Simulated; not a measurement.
A set of 12 reactions (redistribution), with CCSD(T)/CBS values in kJ/mol:

| reaction | ΔE |
| --- | --- |
| `OB(O)CF` + `CS[Si]N` → `CSB(O)CF` + `N[Si]O` | 25.8 |
| `[SiH3]NP` + `B[SiH2]COC` → `COC[SiH2]P` + `BN[SiH3]` | -203.5 |
| `CC(C)[O][AlH2]` + `F[SiH2]S[SiH3]` → `F[SiH2][S][AlH2]` + `CC(C)O[SiH3]` | -18.0 |
| `N[SiH2]OBF` + `BBN` → `NBBF` + `BO[SiH2]N` | 17.9 |
| `N[SiH2]CBS` + `N[SiH](F)C[SiH3]` → `N[SiH2]C[SiH](N)F` + `[SiH3]CBS` | -3.3 |
| `[SiH2]` + `[F][GeH]([Cl])[O][SiH3]` → `[SiH]O[SiH3]` + `[F][GeH2][Cl]` | -86.2 |
| `C[Si](C)(O)[SiH3]` + `[OH][Al]([F])[Cl]` → `C[Si](C)(O)O` + `[F][Al]([SiH3])[Cl]` | 0.8 |
| `C[NH][GaH][SH]` + `C#CB(F)F` → `C#[C][GaH][SH]` + `CNB(F)F` | -76.0 |
| `[O]=[Mo]([OH])([F])([Cl])[Cl]` + `C#[C][Zr]([OH])([F])[Cl]` → `[O]=[Mo]([F])([F])([Cl])[Cl]` + `C#[C][Zr]([OH])([OH])[Cl]` | 24.4 |
| `[NH2][Sn]([Cl])([Cl])[Cl]` + `C#C[SiH2]CO` → `C#[C][Sn]([Cl])([Cl])[Cl]` + `N[SiH2]CO` | -16.1 |
| `C[O][SnH]([F])[O][SiH3]` + `CO[SiH2]Cl` → `C[O][SnH]([Cl])[O][SiH3]` + `CO[SiH2]F` | -78.7 |
| `B[Si](O)(F)Cl` + `[F][AlH][GeH3]` → `B[SiH](O)F` + `[F][Al]([Cl])[GeH3]` | -52.5 |

Isolated molecules relaxed with PBE0-D4/def2-TZVP; ΔE leaves out vibrations. CCSD(T)/CBS is the MP2 limit (def2-TZVPP, def2-QZVPP) plus CCSD(T) − MP2 in def2-TZVPP, frozen cores. This one scheme is used for every species. DFT in def2-TZVPP. B3LYP here is the variant with VWN-RPA as its local correlation; programs differ in this. Elements past krypton have def2 core potentials. For Ga, Ge, Mo, Sn, Zr outer-core shells are correlated without core-valence functions, which leaves a few kJ/mol of doubt a bond. Scalar relativity is left out up to krypton. Each species was taken in one conformer, which may not be the lowest.

(1) Give the mean, mean absolute and largest difference (level minus CCSD(T)/CBS, kJ/mol) for: PBE-D4, PBE0-D4, B3LYP-D4, ωB97M-V, B2PLYP, r2SCAN, B3LYP, HF/def2-TZVPP, MP2/def2-TZVPP, SCS-MP2/def2-TZVPP, CCSD/def2-TZVPP, HF/def2-QZVPP, HF/CBS(def2), CCSD/CBS(def2). (Estimate.)

The largest T1 diagnostic in the set is 0.024, for `[O]=[Mo]([OH])([F])([Cl])[Cl]` (customary mark 0.02).

CCSD(T)/CBS is a level of theory with its own doubt, and the functionals carry their triple-zeta basis error, so these figures describe this set and don't rank the functionals.

## Answers

(1) The program gave:
```json
{"level": "PBE-D4", "mean": "2.4", "mean absolute": "4.7", "largest": "9.4"}
{"level": "PBE0-D4", "mean": "1.1", "mean absolute": "3.1", "largest": "5.7"}
{"level": "B3LYP-D4", "mean": "0.9", "mean absolute": "2.5", "largest": "-6.7"}
{"level": "ωB97M-V", "mean": "-0.5", "mean absolute": "2.4", "largest": "-5.4"}
{"level": "B2PLYP", "mean": "-0.4", "mean absolute": "1.4", "largest": "-5.6"}
{"level": "r2SCAN", "mean": "1.4", "mean absolute": "3.5", "largest": "7.8"}
{"level": "B3LYP", "mean": "0.0", "mean absolute": "2.9", "largest": "-10.4"}
{"level": "HF/def2-TZVPP", "mean": "-1.2", "mean absolute": "7.5", "largest": "15.5"}
{"level": "MP2/def2-TZVPP", "mean": "-1.0", "mean absolute": "2.0", "largest": "-6.6"}
{"level": "SCS-MP2/def2-TZVPP", "mean": "-0.7", "mean absolute": "1.6", "largest": "-3.9"}
{"level": "CCSD/def2-TZVPP", "mean": "-0.7", "mean absolute": "2.4", "largest": "5.3"}
{"level": "HF/def2-QZVPP", "mean": "-1.1", "mean absolute": "7.3", "largest": "16.6"}
{"level": "HF/CBS(def2)", "mean": "-1.1", "mean absolute": "7.3", "largest": "16.7"}
{"level": "CCSD/CBS(def2)", "mean": "-0.1", "mean absolute": "1.3", "largest": "3.8"}
```

Wall times of runs on species here (3 to 15 atoms): PBE-D4/def2-TZVPP single point (48 runs), 0.3 to 10 s each on 2 to 4 threads, plus one NVIDIA H100 GPU for 4 of the runs; PBE0-D4/def2-TZVPP single point (48 runs), 0.25 to 13 s each on 2 to 4 threads, plus one NVIDIA H100 GPU for 4 of the runs; B97M-V/def2-TZVPP single point (38 runs), 0.65 to 30 s each on 2 to 4 threads; wB97M-V/def2-TZVPP single point (48 runs), 0.85 to 50 s each on 2 to 4 threads, plus one NVIDIA H100 GPU for 4 of the runs; PBE0-D4/def2-TZVP relaxation (48 runs), 1.3 s to 3.1 min each on 2 to 4 threads, plus one NVIDIA H100 GPU for 6 of the runs; PBE0-D4/def2-TZVP vibrational analysis (37 runs), 0.9 s to 8.9 min each on 2 to 4 threads, plus one NVIDIA H100 GPU for one of the runs. They ran on various AMD EPYC, Arm Neoverse and Intel Xeon processors (where recorded). Some hosts and some GPUs were shared, and the program was a development build.
